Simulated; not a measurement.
Reactions of C$_{3}$H$_{6}$F$_{2}$, SMILES `CC(C)(F)F`.

Isolated molecules relaxed with PBE0-D4/def2-TZVP; ΔE leaves out vibrations. CCSD(T)/CBS is the MP2 limit (def2-TZVPP, def2-QZVPP) plus CCSD(T) − MP2 in def2-TZVPP, frozen cores. This one scheme is used for every species, atoms too. Functionals use def2-TZVPP. No spin–orbit coupling; open shells (•) take unrestricted orbitals. Spin–orbit coupling would lower the free atoms: a little for C, F. For Se outer-core shells are correlated without core-valence functions, so the limit isn't a true one: a few kJ/mol of doubt a bond, and 10 to 20 or more in all where bonds break to atoms. Scalar relativity is left out up to krypton. One conformer a species, not always the lowest.

```
                                   reaction  CCSD(T)/CBS(def2) (kJ/mol)
               `CC(C)(F)F` → `F[C]F` + `CC`                         288
`CC(C)(F)F` + `C#CCO` → `C#CCOC` + `CC(F)F`                          72
      `CC(C)(F)F` + H₂O → `CC(C)(O)F` + H–F                           2
           `CC(C)(F)F` → 3 C• + 2 F• + 6 H•                        4349
 `CC(C)(F)F` + H₂Se → `CC(F)(F)[SeH]` + CH₄                           ?
```

Problem. Fill in the missing values. (An estimate is asked.)

Solution. Computed: `CC(C)(F)F` + H₂Se → `CC(F)(F)[SeH]` + CH₄: +31.9 kJ/mol.

Largest T1 diagnostic: 0.017, for `F[C]F`.

Wall-clock times of runs on species here (2 to 12 atoms): PBE0-D4/def2-TZVPP single point (12 runs), 0.15 to 2.9 s each; PBE0-D4/def2-TZVP vibrational analysis (12 runs), 0.8 s to 2.4 min each. They ran on 2 to 4 threads of various AMD EPYC, Arm Neoverse and Intel Xeon processors (where recorded). Some hosts were shared, and the program was a development build.
